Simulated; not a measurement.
Q: These are the eigenvalues of the occupied orbitals of an atom or ion with whole-number occupations (eV). Calculated with a radial shooting solver on a logarithmic mesh with Libxc functionals: scalar-relativistic Kohn-Sham, SCAN, spin-polarised, spherical densities, finite nucleus; meta-GGA in the generalised Kohn-Sham scheme; Fermi nuclear charge, rms radius of each element as measured or else 0.836 A^(1/3) + 0.57 fm.

| orbital | eigenvalue |
|---|---|
| 1s down | -126908.6 |
| 1s up | -126908.6 |
| 2s up | -25161.67 |
| 2s down | -25161.35 |
| 2p up | -20913.99 |
| 2p down | -20913.70 |
| 3s up | -7420.116 |
| 3s down | -7416.147 |
| 3p up | -6243.378 |
| 3p down | -6238.744 |
| 3d up | -5272.232 |
| 3d down | -5268.183 |
| 4s up | -2850.380 |
| 4s down | -2842.495 |
| 4p up | -2453.672 |
| 4p down | -2446.318 |
| 4d up | -2075.465 |
| 4d down | -2068.069 |
| 4f up | -1695.027 |
| 4f down | -1686.517 |

Which element is it, and in what charge state? The configuration may be excited. Open shells, if any, are filled with parallel spins first.

A: Z = 95, americium, charge +38: Am38+ in [Kr] 4d10 4f11. The list shows which subshells hold electrons but not how many an open one holds; the 1s level, -4663.8 hartree, gives Z - s = 96.6 by -(Z - s)^2/2, which with screening and relativity narrows Z to a few neighbours, and the depths of the outer levels then fix element, charge and occupations together.

Timing: the run behind this needed 0.19 s of wall time on one thread (processor not recorded).
